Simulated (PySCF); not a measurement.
[Ag(dadH)(NH3)2]2+, C₂H₁₀AgN₄ (charge +2 and doublet state).
Cartesian coordinates in Å at the PBE0-D3(BJ)/def2-SVP level; atoms count from 1:
```
atom  x, y, z in Å
Ag1   -0.2810   -0.2825    0.0006
N2     1.9038    0.0245    0.0021
C3     2.2835    1.2391   -0.0077
C4     1.2271    2.2903   -0.0018
N5     0.0146    1.9039   -0.0073
H6     2.6542   -0.6730   -0.0071
H7     3.3433    1.5339   -0.0206
H8     1.5164    3.3516    0.0075
H9    -0.6869    2.6506    0.0017
N10   -2.4835   -0.2437   -0.0841
H11   -2.9032   -0.2152    0.8511
H12   -2.8906   -1.0515   -0.5646
H13   -2.8287    0.5817   -0.5833
N14   -0.2305   -2.4845    0.0914
H15   -0.1966   -2.9065   -0.8426
H16   -1.0374   -2.8950    0.5703
H17    0.5953   -2.8236    0.5942
```

The calculation used PySCF, PBE0-D3(BJ)/def2-SVP geometry optimisation, gas phase, def2 core potentials past Kr.

Problem. Which atoms are bound to Ag1, and at what distances?

Solution. 4 atoms: N10 2.204 Å, N14 2.204 Å, N2 2.206 Å, N5 2.206 Å. The nearest atom not counted as bound is H17, at 2.75 Å (others tie with it).

Problem. List the angles at Ag1.

Solution. 
```tsv
angle	degrees	distance of the outer atoms (Å)
N2–Ag1–N10	170.7	4.40
N5–Ag1–N14	170.7	4.40
N5–Ag1–N10	96.7	3.30
N2–Ag1–N14	96.7	3.30
N10–Ag1–N14	92.4	3.18
N2–Ag1–N5	74.3	2.66
```

Problem. What is the shape at Ag1?

Solution. Square planar: angles from 74.3° to 170.7°; τ4 = (360° − α − β)/141° = 0.13 with α and β the two widest (0 for a square, 1 for a tetrahedron).

Problem. What are the other bond lengths?

Solution. N2–C3, C4–N5 1.273 Å; N2–H6, N5–H9 1.025 Å; C3–C4 1.490 Å; C3–H7, C4–H8 1.100 Å; N10–H11 and 5 like bonds 1.025 Å.

Problem. Give some angles away from the centre.

Solution. Ag1–N2–C3 115.4°, N2–C3–C4 117.5°.

Problem. What are the rotational constants (commonest isotopes, rigid rotor)?

Solution. A = 2907, B = 1322, C = 918.2 MHz: an asymmetric top.

Point group: C2 (every atom within 0.08 Å of its image). Charge +2, doublet. ⟨S²⟩ = 0.754 (exact for a doublet: 0.75). No counter-ion or solvent screens the charge of this multiply charged ion. Stationary, but not proved a minimum.

Caution for open-shell metal species: one SCF solution and one stationary point were followed, and a lower state or a bent or distorted shape isn't ruled out.

The PBE0-D3(BJ)/def2-SVP geometry optimisation behind this (17 atoms in its input) took 2.1 min (wall time) on one thread (processor not recorded).
